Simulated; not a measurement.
The numbers below are computed, except where a source is named.
Problem. Coulomb parameter of the 5d shell of the tungsten ion W+ in the model configuration [Xe] 4f14 5d2 6s1 6p2, as a second difference U = [E(n + 1) + E(n - 1) - 2 E(n)] / (1)^2 with all orbitals relaxed. "Bare": the charge of the atom changes with n. "Screened": the 6p shell takes up the change at fixed total charge, which measures U(5d,5d) + U(6p,6p) - 2 U(5d,6p). Level of theory: scalar-relativistic Kohn-Sham, BLYP, spin-unpolarised, spherical densities, point nucleus (a radial shooting solver on a logarithmic mesh with Libxc functionals). Estimate both.

Solution. U(bare) = 10.105 eV, U(screened by 6p) = 2.041 eV, against the Slater integral F0(5d,5d) = 13.821 eV with frozen orbitals.

Time and hardware: 5 timed runs behind this needed 0.13 to 0.14 s of wall time each (median 0.13 s), on one thread (processor not recorded).
